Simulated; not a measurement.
Values are calculated unless marked as measured or tabulated.
All-electron atom: the argon ion Ar+ in [Ne] 3s2 3p4 3d1 (not the ground configuration). Code: a radial shooting solver on a logarithmic mesh with Libxc functionals. Model: scalar-relativistic Kohn-Sham, LDA (Slater exchange, VWN5 correlation), spin-unpolarised, spherical densities, finite nucleus; Fermi nuclear charge, rms radius 3.4274 fm.

Normalised radial functions P(r) = r R(r), r in bohr:

```
   r/bohr * 2p, o 3d (the largest magnitude, 1.57, reaches the edge; | marks zero, & curves that meet)
 0.003179 &
  0.00414 &
 0.005348 &
 0.006963 &
 0.008995 o*
  0.01162 o*
  0.01513 o*
  0.01954 o *
  0.02545 o  *
  0.03287 o    *
   0.0428 o       *
  0.05529 o           *
    0.072 o                 *
    0.093 o                        *
   0.1201 |o                                *
   0.1564 |o                                         *
   0.2021 | o                                                *
   0.2631 |  o                                                   *
   0.3399 |    o                                               *
   0.4426 |      o                                     *
   0.5717 |         o                      *
   0.7444 |            o     *
   0.9616 |        *       o
    1.242 |  *               o
    1.617 |*                  o
    2.089 *                   o
    2.721 *                 o
    3.514 *             o
    4.576 *         o
    5.911 *     o
    7.697 *  o
    9.943 *o
```

2p: eigenvalue -248.52 eV, 0 radial nodes, <r> = 0.377 bohr, 90 % of the charge inside 0.625 bohr. 3d: eigenvalue -5.854 eV, 0 radial nodes, <r> = 2.60 bohr, 90 % of the charge inside 4.51 bohr.

Cost: the calculation behind this took 0.07 s of wall time on one thread (processor not recorded).
